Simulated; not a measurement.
Reactions of H$_{6}$OSeSi$_{2}$ (`O[SiH]([SiH3])[SeH]`).

Calculated with an electronic-structure code (gas phase, PBE0-D4/def2-TZVP geometries, no zero-point term in ΔE). CBS: MP2 limit from def2 TZ/QZ plus the TZ coupled-cluster correction, frozen cores. This one scheme is used for every species, atoms too. No spin–orbit coupling; open shells (•) take unrestricted orbitals. Spin–orbit coupling would lower the free atoms: a little for O, Si; clearly for Se. Bonds to Se are less sure, by a few kJ/mol each and by 10 to 20 or more in all where they break to atoms, as the def2 sets lack core-valence functions. Scalar relativity is left out up to krypton. Each species was taken in one conformer, which may not be the lowest.

```tsv
reaction	CCSD/CBS(def2) (kJ/mol)	CCSD(T)/CBS(def2) (kJ/mol)
`O[SiH]([SiH3])[SeH]` + H₂ → `O[SiH2][SiH3]` + H₂Se	53	59
`O[SiH]([SiH3])[SeH]` + `[OH][AlH2]` → `O[SiH]([SiH3])[O][AlH2]` + H₂Se	-58	-54
`O[SiH]([SiH3])[SeH]` → `O[SiH]` + `[SiH3][SeH]`	190	193
`O[SiH]([SiH3])[SeH]` → 6 H• + O• + Se• + 2 Si•	3072	3112
`O[SiH]([SiH3])[SeH]` + H–F → `O[SiH](F)[SeH]` + SiH₄	-158	-154
`O[SiH]([SiH3])[SeH]` + `N[SiH2][SiH3]` → `N[SiH2][SiH2][SeH]` + `O[SiH2][SiH3]`	9	10
`O[SiH]([SiH3])[SeH]` + `NB[SeH]` → `[SiH3]NB[SeH]` + `O[SiH2][SeH]`	-46	-44
`O[SiH]([SiH3])[SeH]` + H–F → `O[SiH](F)[SiH3]` + H₂Se	-77	-72
`O[SiH]([SiH3])[SeH]` + `B[Si](C)(F)Cl` → `C[Si](F)(Cl)[SeH]` + `B[SiH](O)[SiH3]`	5	4
`O[SiH]([SiH3])[SeH]` + `N=C(N)F` → `N=C(N)[SeH]` + `O[SiH](F)[SiH3]`	-80	-81
```

Largest T1 diagnostic: 0.016, for `O[SiH]`.

Wall times of runs on species here (2 to 12 atoms): PBE0-D4/def2-TZVP relaxation (22 runs), 0.15 s to 7.6 min each; PBE0-D4/def2-TZVP vibrational analysis (17 runs), 0.15 s to 5.4 min each. They ran on 2 to 4 threads of various AMD EPYC, Arm Neoverse and Intel Xeon processors (where recorded). Some hosts were shared with other jobs. The program was a development build.
